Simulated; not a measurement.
Ligand exchange: C3H7Cl + GeH3I → C2H4ClI + GeH3(CH3)

Species: C3H7Cl (2-chloropropane) `CC(C)Cl`, singlet; GeH3I `[GeH3][I]`, singlet; C2H4ClI `CC(Cl)I`, singlet; GeH3(CH3) (methyl germane), singlet. The partners trade CH3 for I: C–CH3 and Ge–I bonds give way to C–I and Ge–CH3.

Shapes, held fixed at every level: PBE0-D4/def2-TZVP. Programs: an electronic-structure code. The zero-point and thermal change to 298 K, harmonic and unscaled (PBE0-D4/def2-TZVP), is -5.7 kJ/mol.

(1) Estimate ΔH(298 K) of this reaction.

Results:

(1) The highest level, CCSD(T)/def2-TZVPP, gives ΔH(298 K) = +107.4 kJ/mol; the levels span +106.3 to +140.5. The column of differences is taken from that level and isn't an error. No measured value is set beside it here. For atoms past krypton def2 sets carry core potentials with scalar relativity. Relativity is left out for Ge. Outer-core shells of Ge, I are correlated, in sets that cover them unevenly. Core time is wall time times threads, on shared x86 and Arm servers, and rough.

```
               level                   kind  ΔH(298 K) (kJ/mol)  less CCSD(T)/def2-TZVPP core time (sum over the molecules)
       HF/def2-TZVPP           Hartree–Fock              +140.5                    +33.1                                  –
    SPW92/def2-TZVPP                    LDA              +109.5                     +2.1                               12 s
   PBE-D4/def2-TZVPP                    GGA              +106.3                     -1.1                               24 s
r2SCAN-D4/def2-TZVPP               meta-GGA              +113.8                     +6.4                               45 s
 B3LYP-D4/def2-TZVPP          global hybrid              +111.9                     +4.5                               40 s
  PBE0-D4/def2-TZVPP          global hybrid              +116.4                     +9.0                               27 s
        MP2/def2-SVP    perturbation theory              +126.9                    +19.5                                  –
  CCSD(T)/def2-TZVPP  coupled cluster or CI              +107.4                      0.0                             22 min
```

Timing: 32 timed runs behind this (inputs of 5 to 11 atoms) needed 0.45 s to 6.8 min of wall time each (median 3.7 s), on 2 to 4 threads of Arm Neoverse V1 or Intel Xeon Platinum 8488C (where recorded). Of these: PBE-D4/def2-TZVPP single point (4 runs), 0.7 to 3.8 s each; CCSD(T)/def2-SVP single point (4 runs), 1.9 to 4.8 s each; r2SCAN-D4/def2-TZVPP single point (4 runs), 1.5 to 7 s each; PBE0-D4/def2-TZVP vibrational analysis (4 runs), 13 s to 3.4 min each. Each time covers all that its run computed. Some hosts were shared, so the times are rough. The program was a development build.
